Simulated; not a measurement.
**Nudged elastic band run: BCl2H5O2Si**

Input:

```yaml
crystal:
  periodic: [false, false, false]
  atoms:
    - { symbol: B, position_ang: [0.042044, -0.542256, -0.130107] }
    - { symbol: Cl, position_ang: [0.626741, -1.292807, 1.379422] }
    - { symbol: O, position_ang: [0.851535, 0.182812, -0.924193] }
    - { symbol: H, position_ang: [1.697732, 0.374397, -0.491257] }
    - { symbol: Cl, position_ang: [-1.567173, -0.948119, -0.728436] }
    - { symbol: O, position_ang: [-0.639255, 1.570531, 1.172997] }
    - { symbol: Si, position_ang: [-1.567667, 2.741407, 0.412866] }
    - { symbol: H, position_ang: [-2.939356, 2.25797, 0.096199] }
    - { symbol: H, position_ang: [-1.691451, 3.957997, 1.268169] }
    - { symbol: H, position_ang: [-0.836586, 3.075255, -0.830386] }
    - { symbol: H, position_ang: [-0.971563, 1.238613, 2.019425] }
basis:
  gaussian: { orbitals: "6-31G*" }
hamiltonian:
  xc: r2scan
neb:
  order_check: false
  images: 9
  f_tol: 0.03
  max_iterations: 60
  final_atoms:
    - { symbol: B, position_ang: [-0.22875356, 0.32916197, -0.56956702] }
    - { symbol: Cl, position_ang: [0.65757688, 0.65266787, 3.30632665] }
    - { symbol: O, position_ang: [0.69255776, -0.60768767, -0.25722942] }
    - { symbol: H, position_ang: [0.90600678, -1.19346418, -0.99672051] }
    - { symbol: Cl, position_ang: [-0.93914291, 0.41937681, -2.21353742] }
    - { symbol: O, position_ang: [-0.60959559, 1.20657287, 0.39412704] }
    - { symbol: Si, position_ang: [-1.70657139, 2.49122346, 0.36463486] }
    - { symbol: H, position_ang: [-3.06247792, 1.98370008, 0.0434541] }
    - { symbol: H, position_ang: [-1.6675095, 3.06151046, 1.7290106] }
    - { symbol: H, position_ang: [-1.27318281, 3.49382207, -0.63867395] }
    - { symbol: H, position_ang: [0.23609327, 0.77891625, 2.08287409] }
  initial_path:
    images:
      - { positions_ang: [[0.042044, -0.542256, -0.130107], [0.626741, -1.292807, 1.379422], [0.851535, 0.182812, -0.924193], [1.697732, 0.374397, -0.491257], [-1.567173, -0.948119, -0.728436], [-0.639255, 1.570531, 1.172997], [-1.567667, 2.741407, 0.412866], [-2.939356, 2.25797, 0.096199], [-1.691451, 3.957997, 1.268169], [-0.836586, 3.075255, -0.830386], [-0.971563, 1.238613, 2.019425]] }
      - { positions_ang: [[0.03005406, -0.43510572, -0.10657238], [0.50049631, -1.03886739, 1.54303019], [0.92098206, 0.14260361, -0.88434343], [1.65504189, 0.1049124, -0.57075772], [-1.58057182, -0.75390772, -0.76923653], [-0.55260564, 1.57658966, 1.04639974], [-1.57628777, 2.69533617, 0.40954783], [-2.88007644, 2.14914867, 0.02496408], [-1.7677222, 3.74777896, 1.35921872], [-0.93705314, 3.20108662, -0.74425822], [-0.80725631, 1.22622471, 1.93670673]] }
      - { positions_ang: [[0.01806413, -0.32795543, -0.08303776], [0.37425162, -0.78492778, 1.70663839], [0.99042911, 0.10239523, -0.84449387], [1.61235179, -0.1645722, -0.65025845], [-1.59397065, -0.55969643, -0.81003707], [-0.46595627, 1.58264833, 0.91980249], [-1.58490855, 2.64926535, 0.40622966], [-2.82079687, 2.04032734, -0.04627085], [-1.84399341, 3.53756092, 1.45026844], [-1.03752029, 3.32691825, -0.65813045], [-0.64294962, 1.21383643, 1.85398847]] }
      - { positions_ang: [[0.00607419, -0.22080515, -0.05950314], [0.24800693, -0.53098816, 1.87024658], [1.05987617, 0.06218684, -0.8046443], [1.56966168, -0.4340568, -0.72975917], [-1.60736947, -0.36548515, -0.8508376], [-0.37930691, 1.58870699, 0.79320523], [-1.59352932, 2.60319452, 0.40291149], [-2.76151731, 1.93150602, -0.11750577], [-1.92026461, 3.32734288, 1.54131816], [-1.13798743, 3.45274987, -0.57200267], [-0.47864292, 1.20144814, 1.7712702]] }
      - { positions_ang: [[-0.00591575, -0.11365487, -0.03596851], [0.12176224, -0.27704855, 2.03385477], [1.12932323, 0.02197845, -0.76479473], [1.52697158, -0.7035414, -0.8092599], [-1.62076829, -0.17127386, -0.89163814], [-0.29265754, 1.59476566, 0.66660797], [-1.6021501, 2.55712369, 0.39959332], [-2.70223774, 1.82268469, -0.1887407], [-1.99653582, 3.11712484, 1.63236788], [-1.23845457, 3.57858149, -0.4858749], [-0.31433623, 1.18905986, 1.68855194]] }
      - { positions_ang: [[-0.01790569, -0.00650459, -0.01243389], [-0.00448244, -0.02310894, 2.19746296], [1.19877028, -0.01822994, -0.72494517], [1.48428147, -0.973026, -0.88876062], [-1.63416712, 0.02293742, -0.93243867], [-0.20600818, 1.60082432, 0.54001072], [-1.61077087, 2.51105287, 0.39627515], [-2.64295818, 1.71386336, -0.25997562], [-2.07280702, 2.9069068, 1.7234176], [-1.33892172, 3.70441312, -0.39974712], [-0.15002954, 1.17667157, 1.60583367]] }
      - { positions_ang: [[-0.06007526, 0.06062872, -0.12386052], [0.12792942, 0.11204642, 2.4192357], [1.09752778, -0.13612148, -0.63140202], [1.36862653, -1.01711363, -0.9103526], [-1.49516228, 0.1022253, -1.18865842], [-0.28672566, 1.52197403, 0.51083398], [-1.62993097, 2.50708698, 0.38994709], [-2.72686213, 1.7678307, -0.19928968], [-1.99174752, 2.93782753, 1.7245362], [-1.32577394, 3.66229491, -0.44753249], [-0.07280498, 1.09712051, 1.70124176]] }
      - { positions_ang: [[-0.10224484, 0.12776204, -0.23528715], [0.26034129, 0.24720178, 2.64100844], [0.99628527, -0.25401303, -0.53785887], [1.2529716, -1.06120127, -0.93194458], [-1.35615743, 0.18151318, -1.44487817], [-0.36744314, 1.44312374, 0.48165725], [-1.64909108, 2.5031211, 0.38361903], [-2.81076608, 1.82179805, -0.13860373], [-1.91068802, 2.96874826, 1.7256548], [-1.31262616, 3.6201767, -0.49531786], [0.00441958, 1.01756944, 1.79664984]] }
      - { positions_ang: [[-0.14441441, 0.19489535, -0.34671377], [0.39275315, 0.38235715, 2.86278118], [0.89504277, -0.37190457, -0.44431572], [1.13731666, -1.10528891, -0.95353656], [-1.21715259, 0.26080106, -1.70109792], [-0.44816063, 1.36427345, 0.45248051], [-1.66825118, 2.49915522, 0.37729098], [-2.89467002, 1.87576539, -0.07791779], [-1.82962851, 2.99966899, 1.7267734], [-1.29947838, 3.57805849, -0.54310322], [0.08164414, 0.93801838, 1.89205792]] }
      - { positions_ang: [[-0.18658399, 0.26202866, -0.4581404], [0.52516502, 0.51751251, 3.08455391], [0.79380026, -0.48979612, -0.35077257], [1.02166172, -1.14937654, -0.97512854], [-1.07814775, 0.34008894, -1.95731767], [-0.52887811, 1.28542316, 0.42330377], [-1.68741128, 2.49518934, 0.37096292], [-2.97857397, 1.92973274, -0.01723185], [-1.74856901, 3.03058972, 1.727892], [-1.28633059, 3.53594028, -0.59088859], [0.15886871, 0.85846732, 1.98746601]] }
      - { positions_ang: [[-0.22875356, 0.32916197, -0.56956702], [0.65757688, 0.65266787, 3.30632665], [0.69255776, -0.60768767, -0.25722942], [0.90600678, -1.19346418, -0.99672051], [-0.93914291, 0.41937681, -2.21353742], [-0.60959559, 1.20657287, 0.39412704], [-1.70657139, 2.49122346, 0.36463486], [-3.06247792, 1.98370008, 0.0434541], [-1.6675095, 3.06151046, 1.7290106], [-1.27318281, 3.49382207, -0.63867395], [0.23609327, 0.77891625, 2.08287409]] }
```

Command:

```bash
$ dft run input.yaml --threads 4 --pin off --max-ram 5120MiB --backend cpu --events-out ev --progress --plain --runs-dir out
```

Output, in part (warnings, iteration lines, the closing report on the highest movable image, with atoms numbered from 0):

```
NEB end point (image 0): max|allowed force component| = 2.638e-2 eV/Å (the criterion of neb.relax_end_points is 1.000e-2)
NEB end point (image 10): max|allowed force component| = 1.622e-2 eV/Å (the criterion of neb.relax_end_points is 1.000e-2)
NEB iter   1: max|band force component| = 3.300e1 eV/Å  barrier→ = 4.8521 eV  barrier← = 5.4094 eV  Δτ_max = 0.2000 Å  (309 SCF iters)
NEB iter   2: max|band force component| = 3.854e0 eV/Å  barrier→ = 1.7646 eV  barrier← = 2.3218 eV  Δτ_max = 0.2000 Å  (314 SCF iters)
NEB iter   3: max|band force component| = 1.795e0 eV/Å  barrier→ = 1.0485 eV  barrier← = 1.6057 eV  Δτ_max = 0.1992 Å  (302 SCF iters)
NEB iter   4: max|band force component| = 2.135e0 eV/Å  barrier→ = 0.8431 eV  barrier← = 1.4004 eV  Δτ_max = 0.1005 Å  (280 SCF iters)
NEB iter   5: max|band force component| = 9.757e-1 eV/Å  barrier→ = 0.7590 eV  barrier← = 1.3163 eV  Δτ_max = 0.2000 Å  (273 SCF iters)
NEB iter   6: max|band force component| = 7.502e-1 eV/Å  barrier→ = 0.6907 eV  barrier← = 1.2479 eV  Δτ_max = 0.1749 Å  (274 SCF iters)
NEB iter   7: max|band force component| = 8.178e-1 eV/Å  barrier→ = 0.7018 eV  barrier← = 1.2590 eV  Δτ_max = 0.0885 Å  (266 SCF iters)
NEB iter   8: max|band force component| = 7.999e-1 eV/Å  barrier→ = 0.6466 eV  barrier← = 1.2038 eV  Δτ_max = 0.0899 Å  (268 SCF iters)
NEB iter   9: max|band force component| = 3.018e-1 eV/Å  barrier→ = 0.5814 eV  barrier← = 1.1387 eV  CI = image 5  Δτ_max = 0.1798 Å  (269 SCF iters)
NEB iter  10: max|band force component| = 5.465e-1 eV/Å  barrier→ = 0.6343 eV  barrier← = 1.1916 eV  CI = image 5  Δτ_max = 0.0887 Å  (277 SCF iters)
NEB iter  11: max|band force component| = 2.085e-1 eV/Å  barrier→ = 0.6269 eV  barrier← = 1.1842 eV  CI = image 5  Δτ_max = 0.1773 Å  (265 SCF iters)
NEB iter  12: max|band force component| = 9.567e-1 eV/Å  barrier→ = 0.6148 eV  barrier← = 1.1720 eV  CI = image 5  Δτ_max = 0.0888 Å  (267 SCF iters)
NEB iter  13: max|band force component| = 2.782e-1 eV/Å  barrier→ = 0.6068 eV  barrier← = 1.1640 eV  CI = image 5  Δτ_max = 0.1777 Å  (265 SCF iters)
NEB iter  14: max|band force component| = 4.749e-1 eV/Å  barrier→ = 0.5995 eV  barrier← = 1.1568 eV  CI = image 5  Δτ_max = 0.0890 Å  (269 SCF iters)
NEB iter  15: max|band force component| = 2.229e-1 eV/Å  barrier→ = 0.5946 eV  barrier← = 1.1518 eV  CI = image 5  Δτ_max = 0.1777 Å  (271 SCF iters)
NEB iter  16: max|band force component| = 2.736e-1 eV/Å  barrier→ = 0.5907 eV  barrier← = 1.1480 eV  CI = image 5  Δτ_max = 0.0889 Å  (263 SCF iters)
NEB iter  17: max|band force component| = 3.590e-1 eV/Å  barrier→ = 0.5872 eV  barrier← = 1.1444 eV  CI = image 5  Δτ_max = 0.0445 Å  (263 SCF iters)
NEB iter  18: max|band force component| = 1.438e-1 eV/Å  barrier→ = 0.5854 eV  barrier← = 1.1427 eV  CI = image 5  Δτ_max = 0.0891 Å  (256 SCF iters)
NEB iter  19: max|band force component| = 2.577e-1 eV/Å  barrier→ = 0.5838 eV  barrier← = 1.1411 eV  CI = image 5  Δτ_max = 0.0444 Å  (272 SCF iters)
NEB iter  20: max|band force component| = 1.061e-1 eV/Å  barrier→ = 0.5830 eV  barrier← = 1.1403 eV  CI = image 5  Δτ_max = 0.0904 Å  (272 SCF iters)
NEB iter  21: max|band force component| = 2.293e-1 eV/Å  barrier→ = 0.5824 eV  barrier← = 1.1396 eV  CI = image 5  Δτ_max = 0.0447 Å  (257 SCF iters)
NEB iter  22: max|band force component| = 1.944e-1 eV/Å  barrier→ = 0.5821 eV  barrier← = 1.1394 eV  CI = image 5  Δτ_max = 0.0222 Å  (257 SCF iters)
NEB iter  23: max|band force component| = 6.283e-2 eV/Å  barrier→ = 0.5818 eV  barrier← = 1.1391 eV  CI = image 5  Δτ_max = 0.0446 Å  (267 SCF iters)
NEB iter  24: max|band force component| = 4.291e-2 eV/Å  barrier→ = 0.5814 eV  barrier← = 1.1387 eV  CI = image 5  Δτ_max = 0.0445 Å  (262 SCF iters)
NEB iter  25: max|band force component| = 7.287e-2 eV/Å  barrier→ = 0.5811 eV  barrier← = 1.1383 eV  CI = image 5  Δτ_max = 0.0222 Å  (258 SCF iters)
NEB iter  26: max|band force component| = 3.977e-2 eV/Å  barrier→ = 0.5808 eV  barrier← = 1.1381 eV  CI = image 5  Δτ_max = 0.0222 Å  (262 SCF iters)
NEB iter  27: max|band force component| = 5.877e-2 eV/Å  barrier→ = 0.5807 eV  barrier← = 1.1379 eV  CI = image 5  Δτ_max = 0.0111 Å  (266 SCF iters)
NEB iter  28: max|band force component| = 4.516e-2 eV/Å  barrier→ = 0.5806 eV  barrier← = 1.1379 eV  CI = image 5  Δτ_max = 0.0111 Å  (269 SCF iters)
NEB iter  29: max|band force component| = 2.200e-2 eV/Å  barrier→ = 0.5806 eV  barrier← = 1.1379 eV  CI = image 5  Δτ_max = 0.0000 Å  (513 SCF iters)
Total energy: -37772.13459812 eV, -1388.1003436084 hartree
Atom 0 at     0.005910     0.299765    -0.052364 Å, force    -0.001353    -0.005022     0.000160 eV/Å
Atom 1 at    -0.270514    -0.825543     1.967235 Å, force    -0.000443    -0.000913     0.003442 eV/Å
Atom 2 at     1.321049     0.305123    -0.360938 Å, force    -0.000035     0.002828    -0.000573 eV/Å
Atom 3 at     1.564090    -0.428101    -0.944193 Å, force    -0.000592    -0.000295     0.000123 eV/Å
Atom 4 at    -1.238779    -0.351092    -1.171310 Å, force     0.000829     0.003067    -0.001134 eV/Å
Atom 5 at    -0.403915     1.479251     0.764197 Å, force     0.005258    -0.000810    -0.002313 eV/Å
Atom 6 at    -1.654948     2.611701     0.397825 Å, force    -0.003439     0.001008     0.003390 eV/Å
Atom 7 at    -2.975713     1.961277     0.540846 Å, force     0.000289    -0.000865    -0.001969 eV/Å
Atom 8 at    -1.474758     3.685551     1.398468 Å, force     0.000973     0.000783    -0.000627 eV/Å
Atom 9 at    -1.403284     3.082929    -0.979723 Å, force    -0.000620    -0.000626     0.000148 eV/Å
Atom 10 at    -0.464137     0.794939     1.684656 Å, force    -0.000868     0.000845    -0.000647 eV/Å
Dipole moment:    -0.146271     0.695333    -0.387896 e Å
```

The forces met the threshold. The profile has 2 maxima (images 2, 5) with wells between them (image 3): this band takes more than one step, which may be the mechanism or a detour left from its start path. A vibrational analysis at the climbing image gives one clearly imaginary mode, 746i cm⁻¹: a first-order saddle point. The orbitals stay closed-shell, which can raise the energy where a bond breaks towards radicals; this wasn't checked here.

Final band (atoms are numbered from 1 in the order of the input):

| image | path coordinate (Å) | energy (eV) | B1–Cl2 (Å) | O6–H11 (Å) | B1–O6 (Å) |
| --- | --- | --- | --- | --- | --- |
| 0 | 0.00 | 0.00 | 1.78 | 0.97 | 2.57 |
| 1 | 0.96 | 0.01 | 1.79 | 0.97 | 2.49 |
| 2 | 1.92 | 0.07 | 1.85 | 0.97 | 1.74 |
| 3 | 2.89 | 0.04 | 1.84 | 0.98 | 1.62 |
| 4 | 3.85 | 0.08 | 1.87 | 0.98 | 1.62 |
| 5 | 4.81 | 0.58 | 2.33 | 1.15 | 1.49 |
| 6 | 5.66 | -0.37 | 3.07 | 1.86 | 1.37 |
| 7 | 6.52 | -0.49 | 3.51 | 2.06 | 1.36 |
| 8 | 7.37 | -0.53 | 3.76 | 2.00 | 1.36 |
| 9 | 8.22 | -0.55 | 3.93 | 1.95 | 1.36 |
| 10 | 9.07 | -0.56 | 3.99 | 1.94 | 1.36 |

The run took 9.9 min on 4 threads of Arm Neoverse V2 (shared host), peak memory 0.21 GiB.
